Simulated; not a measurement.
The silver ion Ag3+, 44 electrons, occupied as [Kr] 4d7 5p1 (not the ground configuration).

Calculated with a radial shooting solver on a logarithmic mesh with Libxc functionals: scalar-relativistic Kohn-Sham, PBEsol, spin-polarised, spherical densities, finite nucleus; open shells are filled with parallel spins first (spin-orbit coupling, left out, can overturn this in heavy ions); Fermi nuclear charge, rms radius 4.5454 fm.

Energy parts (eV):
part                       energy
total                 -144499.534
kinetic                150108.799
electron-nucleus      -347367.282
Hartree                 56703.787
exchange-correlation    -3944.837

Orbitals (lengths in bohr, moments of r in powers of bohr; <r^-3> diverges for s and p1/2; r(max) is where P^2 peaks):
orbital	occ.	eigenvalue (eV)	<r^-3>	r(max)	<r>	<1/r>
1s up	1	-25361.84	-	0.02017	0.03112	49.41
1s down	1	-25361.81	-	0.02017	0.03112	49.41
2s up	1	-3775.211	-	0.1140	0.1350	11.22
2s down	1	-3774.548	-	0.1140	0.1350	11.23
2p up	3	-3391.802	3775	0.09116	0.1177	10.84
2p down	3	-3391.276	3776	0.09115	0.1177	10.84
3s up	1	-730.2254	-	0.3327	0.3688	3.942
3s down	1	-729.8295	-	0.3328	0.3687	3.942
3p up	3	-604.3553	675.1	0.3259	0.3678	3.756
3p down	3	-603.9099	675.0	0.3259	0.3676	3.757
3d up	5	-405.8060	92.28	0.2736	0.3458	3.531
3d down	5	-405.1673	92.27	0.2737	0.3457	3.531
4s up	1	-141.4392	-	0.8196	0.9017	1.530
4s down	1	-138.8415	-	0.8183	0.9002	1.534
4p up	3	-104.3744	116.4	0.8709	0.9787	1.386
4p down	3	-101.6971	117.1	0.8694	0.9772	1.389
4d up	5	-50.5088	10.73	0.9992	1.211	1.093
4d down	2	-47.7575	10.77	0.9972	1.212	1.094
5p up	1	-26.7061	16.15	2.342	2.595	0.4970
5p down	0	-24.5974	15.45	2.371	2.631	0.4887

The highest occupied level is 5p up at -26.706 eV. The density falls to 0.001 e/bohr^3 at r = 3.72 bohr. Summed over all electrons, <r^2> = 30.83 bohr^2, which gives a Langevin (diamagnetic) susceptibility term of -24.4 x 10^-6 cm^3/mol. Spin moment in Bohr magnetons: 4. The electron density at the nucleus is 1.491e+05 e/bohr^3 (large components only).

Timing: the run behind this took 0.24 s on one thread (processor not recorded).
